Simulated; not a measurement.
The numbers below are computed, except where a source is named.
Correlation energies from several functionals, in hartree. Species: Ge4+ [Ar] 3d10; Ag35+ [Ne] 3s2; Cr [Ar] 3d5 4s1; Ag [Kr] 4d10 5s1. Level of theory: non-relativistic Kohn-Sham, exchange-only B88, spin-polarised, spherical densities, point nucleus (a radial shooting solver on a logarithmic mesh with Libxc functionals). Every spin shell is full or empty, so the densities are truly spherical. Functionals are evaluated on that one density, not self-consistently.

functional     Ge4+     Ag35+        Cr       Ag
PW92        -2.6711   -1.4657   -1.9348  -4.4387
VWN5        -2.6839   -1.4709   -1.9445  -4.4584
PZ          -2.6673   -1.4699   -1.9248  -4.4362
Wigner      -1.5130  -0.66516   -1.1070  -2.4899
Chachiyo    -2.6333   -1.4552   -1.8982  -4.3785
PBEsol      -1.6072  -0.60780   -1.1334  -2.7974
LYP         -1.4040  -0.60444   -1.0062  -2.3632
P86         -1.5954  -0.80682   -1.1147  -2.7989
AM05        -2.4671   -1.3248   -1.7730  -4.1302
TPSS        -1.4105  -0.50803  -0.98099  -2.4705
revTPSS     -1.4288  -0.51497  -0.99982  -2.5015
SCAN        -1.4005  -0.52387  -0.99033  -2.4741
B95         -1.7059  -0.80379   -1.1519  -2.9925

Cost: 4 timed runs behind this took 0.1 to 0.22 s of wall time each, on one thread (processor not recorded).
